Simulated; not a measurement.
Consider the ligand exchange at the Si–C bond: `O[SiH2]C[SiH](O)F` + `NBO` → `OBN[SiH2]O` + `C[SiH](O)F`.

Isolated molecules relaxed with PBE0-D4/def2-TZVP; ΔE leaves out vibrations. CBS: MP2 limit from def2 TZ/QZ plus the TZ coupled-cluster correction, frozen cores. This one scheme is used for every species. Functionals use def2-TZVPP. B3LYP here is the variant with VWN-RPA as its local correlation; programs differ in this. Each species was taken in one conformer, which may not be the lowest.

(1) Is it downhill or uphill in electronic energy at CCSD(T)/CBS, and by how much? (An estimate is asked.)

(2) What do these levels give: r2SCAN-D4, PBE0-D4, B3LYP-D4, PBE, B3LYP, HF/def2-TZVPP, MP2/def2-TZVPP, SCS-MP2/def2-TZVPP, CCSD/def2-TZVPP, HF/def2-QZVPP, MP2/def2-QZVPP, HF/CBS(def2)? (Estimate.)

Largest T1 diagnostic among the species: 0.012.

Answers

(1) Computed: Downhill: ΔE = -31.3 kJ/mol.

(2) The program gave: r2SCAN-D4 -28.4, PBE0-D4 -24.6, B3LYP-D4 -29.6, PBE -26.3, B3LYP -34.9, HF/def2-TZVPP -44.9, MP2/def2-TZVPP -31.0, SCS-MP2/def2-TZVPP -34.2, CCSD/def2-TZVPP -32.8, HF/def2-QZVPP -46.2, MP2/def2-QZVPP -31.5, HF/CBS(def2) -46.4 kJ/mol.

In def2-TZVPP, CCSD(T) changes the Hartree–Fock value by +13.8 kJ/mol (the triples alone add +1.7 kJ/mol) and MP2 changes it by +14.0 kJ/mol. The D4 term adds +5.3 kJ/mol with B3LYP and +3.0 kJ/mol with PBE0; it sums over pairs of atoms, weighted by their polarisabilities, and B3LYP, whose exchange is more repulsive, gets the larger term.

Wall-clock times of runs on species here (7 to 13 atoms): PBE0-D4/def2-TZVPP single point (4 runs), 1.8 to 4.8 s each on 2 to 4 threads, plus one NVIDIA H100 GPU for one of the runs; PBE0-D4/def2-TZVP vibrational analysis (3 runs), 62 s to 1.8 min each on 2 to 4 threads. They ran on AMD EPYC 7R13 or virtual AMD Turin (where recorded). Some hosts and some GPUs were shared, and the program was a development build.
